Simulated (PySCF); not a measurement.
From one molecule to another.

First species: C₄H₁₃NSSi.
SMILES: `CN[SiH2]SC(C)C`

Second species: C₄H₉F₃Si₂.
Geometry (GFN2-xTB, Å), atoms numbered from 1 in this order:
```
atom  x, y, z in Å
F1     3.3120   -0.1145    1.9611
C2     3.2808    0.1960    0.6444
F3     3.2508    1.5473    0.5879
F4     4.4773   -0.1693    0.1482
Si5    1.7582   -0.6121   -0.2597
Si6   -0.0999    0.2237    0.8560
C7    -1.6347   -0.5083    0.0436
C8    -2.2379    0.1680   -1.1573
C9    -2.9561    0.1995    0.1489
H10    2.0138   -0.2301   -1.6522
H11    2.0820   -2.0381   -0.1491
H12   -0.1866    1.6893    0.7602
H13   -0.1053   -0.1277    2.2851
H14   -1.6973   -1.5910    0.0392
H15   -2.6358   -0.4470   -1.9508
H16   -1.7864    1.0830   -1.5106
H17   -3.8497   -0.3966    0.2596
H18   -2.9940    1.1342    0.6871
```

Levels: PBE0/pcSseg-1 for dipole moment, HOMO energy, LUMO energy and HOMO–LUMO gap; GFN2-xTB for rotational constant A and rotational constant C. Geometries: GFN2-xTB. Each species is one conformer at its optimised geometry, gas phase, non-relativistic unless stated. Electronic properties by PySCF.

Dipoles, sizes and rotational constants follow the conformer. The torsions of the flexible species, by atom-mapped SMILES:
- `[CH3:1][NH:2][SiH2:3][S:4][CH:5]([CH3:6])[CH3:7]`: C1–N2–Si3–S4 174°, N2–Si3–S4–C5 173°, Si3–S4–C5–C6 62°
- `[F:1][C:2]([F:3])([F:4])[SiH2:5][SiH2:6][CH:7]1[CH2:8][CH2:9]1`: F1–C2–Si5–Si6 59°, C2–Si5–Si6–C7 180°, Si5–Si6–C7–C8 -86°

Question: Which has the higher rotational constant C?

Answer: The first: 0.794 GHz against 0.449 GHz, a difference of 0.345 GHz.

Question: Which has the higher HOMO energy?

Answer: The first: -6.59 eV against -8.29 eV, a difference of 1.70 eV.

Question: Which has the higher dipole moment?

Answer: The second: 3.70 D against 1.09 D, a difference of 2.61 D.

Question: Which has the higher HOMO–LUMO gap?

Answer: The second: 7.60 eV against 6.78 eV, a difference of 0.82 eV.

Question: Which has the higher LUMO energy?

Answer: The first: 0.19 eV against -0.69 eV, a difference of 0.88 eV.

Question: Which has the higher rotational constant A?

Answer: The first: 3.916 GHz against 2.981 GHz, a difference of 0.935 GHz.

On the first: The dipole equals about 3.6 × 10⁻³⁰ C·m (1 D = 3.33564 × 10⁻³⁰ C·m). GFN2-xTB frequencies show an imaginary mode (27i cm⁻¹), so this geometry is no minimum at that level.

On the second: In atomic units the dipole is 1.46 e·bohr (1 au = 2.5417 D).

Cost: of two timed runs behind this (PBE0/pcSseg-1 NMR shielding; inputs of 18 to 20 atoms), the shorter needed 42 s of wall time and the longer 2.5 min, on one thread of Arm Neoverse V1 or Intel Xeon at 2.5 GHz. The hosts were shared with other jobs, which can slow a run.
